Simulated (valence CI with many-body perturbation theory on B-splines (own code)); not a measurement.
Valence orbitals of Cn CVII

Computed by relativistic CI+MBPT: four valence electrons over a frozen Dirac-Fock core [He], a basis of 11 s, 11 p, 10 d, 8 f, 5 g, 2 h functions for each j, with the one-electron correlation potential Σ1 (screened to all orders), the two-electron term Σ2, the three-electron term Σ3, Breit, model QED; selected single and double excitations, second order for the rest, scaled by the run's own slope (own B-spline code, finite nucleus).

No measured spectrum was set against this ion. As an estimate, large intervals hold to a few tenths of a per cent, small ones and those within an open d or f shell to about a per cent. Among the levels kept, up to 1900 cm⁻¹ of a level comes from second order outside the variational space, and about a tenth of that is noise between levels of different J, which matters for small intervals. The start configuration was taken from a lighter ion of the sequence.

These are the spectroscopic orbitals of the CI (the correlating ones are not listed), shaped by the core and the other valence electrons. h is the expectation value of the core's Dirac-Fock operator, without the valence repulsion; Σ1 is computed up to l = 3 at one energy for each symmetry, that of its lowest orbital but kept below the first core excitation, so for empty shells it is not the orbital's own correlation shift; Breit and QED include the response of the core.

```tsv
Orbital	h (hartree)	Σ1 (cm⁻¹)	Breit (cm⁻¹)	QED (cm⁻¹)	⟨r⟩ (bohr)
2s1/2	-2026.1	-2573	599210	878864	0.03931
3s1/2	-844.36	-719	157311	243792	0.09721
4s1/2	-453.44	-286	59331	96481	0.1834
5s1/2	-281.14	-140	28775	47242	0.2977
6s1/2	-190.86	-78.6	16039	26466	0.4399
7s1/2	-137.88	-48.4	9828	16265	0.6101
2p1/2	-2015.7	-11105	1263889	222438	0.03035
3p1/2	-841.88	-2766	306123	45903	0.08867
4p1/2	-452.51	-1070	109355	17282	0.1752
5p1/2	-280.69	-519	52479	8312	0.2897
6p1/2	-190.61	-290	29100	4618	0.4322
7p1/2	-137.73	-178	17779	2825	0.6028
2p3/2	-1581.2	-2359	211444	164830	0.04290
3p3/2	-712.43	-629	65491	44062	0.1073
4p3/2	-399.14	-254	43750	17823	0.2003
5p3/2	-253.95	-127	22158	8906	0.3215
6p3/2	-175.41	-72.3	12706	5071	0.4707
7p3/2	-128.28	-45.0	7946	3158	0.6477
3d3/2	-711.43	-246	8039	4186	0.08940
4d3/2	-398.72	-114	4545	2878	0.1827
5d3/2	-253.73	-60.2	2018	1691	0.3040
6d3/2	-175.28	-35.3	1223	1038	0.4535
7d3/2	-128.21	-22.4	789	674	0.6309
3d5/2	-684.36	-156	2149	13196	0.09477
4d5/2	-387.13	-70.9	1241	6467	0.1893
5d5/2	-247.79	-37.4	623	3494	0.3121
6d5/2	-171.85	-21.9	381	2073	0.4631
7d5/2	-126.05	-13.9	247	1324	0.6419
4f5/2	-387.05	-15.2	42.3	-1217	0.1617
5f5/2	-247.75	-9.0	35.6	-548	0.2847
6f5/2	-171.83	-5.5	18.3	-292	0.4358
7f5/2	-126.04	-3.6	12.9	-174	0.6149
4f7/2	-381.72	-12.7	12.8	1310	0.1653
5f7/2	-245	-7.4	10.8	741	0.2888
6f7/2	-170.23	-4.5	5.5	451	0.4405
7f7/2	-125.03	-2.9	3.9	293	0.6202
5g7/2	-244.99		0.2	-431	0.2515
6g7/2	-170.23		0.2	-249	0.4032
7g7/2	-125.03		0.1	-156	0.5831
5g9/2	-243.39		0.1	344	0.2541
6g9/2	-169.3		0.1	203	0.4062
7g9/2	-124.44		0.0	129	0.5863
6h9/2	-169.3				0.3595
6h11/2	-168.69				0.3616
```

Among the shells of the start configuration 2s2 2p2, Σ1 is largest in size for 2p1/2, where it is 0.0025 % of h.

Lowest root of each symmetry, sizes in configuration state functions:

```tsv
J	Parity	Roots	Reference	Variational	Second order	Change by selected CI (cm⁻¹)	Change by second order (cm⁻¹)
0	even	19	58	29744	40551	-84387	0
1	even	33	134	32000	226007	-53171	-298
2	even	35	159	31998	406896	-53428	-561
3	even	22	128	31993	451933	-49239	-597
4	even	11	83	31999	326229	-48715	-356
5	even	5	44	31999	186444	-26106	-71
6	even	2	17	18864	109066	-48526	-5
0	odd	15	52	26151	30838	-47081	-2
1	odd	34	133	31999	232593	-70036	-274
2	odd	33	152	32000	425263	-62128	-481
3	odd	21	125	31994	464167	-37818	-990
4	odd	10	84	31994	326088	-44304	-300
5	odd	3	47	21499	129555	-48564	-8
6	odd	1	22	8888	47324	-44064	-3
```

Time and hardware: the run behind this took 3.1 min on one thread of Arm Neoverse N1. The host was shared with other jobs.
